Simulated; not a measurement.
Start from `CCS[SiH2]C` and change one atom or group to get `CCS[SiH3]`.

PBE0-D4/def2-TZVP geometries, multiplicity 1. Each molecule was computed in one conformer, which needn't be the lowest.

```csv
property,`CCS[SiH2]C`
size of the dipole moment (ωB97M-V/def2-TZVPP) / D,0.85
HOMO–LUMO gap (PBE/def2-TZVPP) / eV,4.90
HOMO energy (PBE/def2-TZVPP) / eV,-5.56
HOMO–LUMO gap (PBE0/def2-TZVPP) / eV,6.96
LUMO energy (PBE0/def2-TZVPP) / eV,0.21
size of the dipole moment (PBE/def2-TZVPP) / D,0.79
```

Give the same properties after the change, and the shifts. (Best estimate.)

The program gave:
| property | `CCS[SiH3]` | shift |
| --- | --- | --- |
| size of the dipole moment (ωB97M-V/def2-TZVPP) / D | 1.50 | 0.65 |
| HOMO–LUMO gap (PBE/def2-TZVPP) / eV | 5.03 | 0.13 |
| HOMO energy (PBE/def2-TZVPP) / eV | -5.70 | -0.14 |
| HOMO–LUMO gap (PBE0/def2-TZVPP) / eV | 7.11 | 0.15 |
| LUMO energy (PBE0/def2-TZVPP) / eV | 0.21 | 0.00 |
| size of the dipole moment (PBE/def2-TZVPP) / D | 1.52 | 0.73 |

Dipoles are sizes alone; their direction can turn.

Positive LUMOs are unbound, so they and the gaps depend on the basis.

Wall-clock times of runs on species here (12 to 15 atoms): PBE0-D4/def2-TZVPP single point (2 runs), 2.1 to 7.5 s each on 2 threads, plus one NVIDIA H100 GPU for one of the runs; PBE0-D4/def2-TZVP vibrational analysis, 6.6 min on 2 threads. The processor was AMD EPYC 7R13 (where recorded). Some hosts and some GPUs were shared, and the program was a development build.
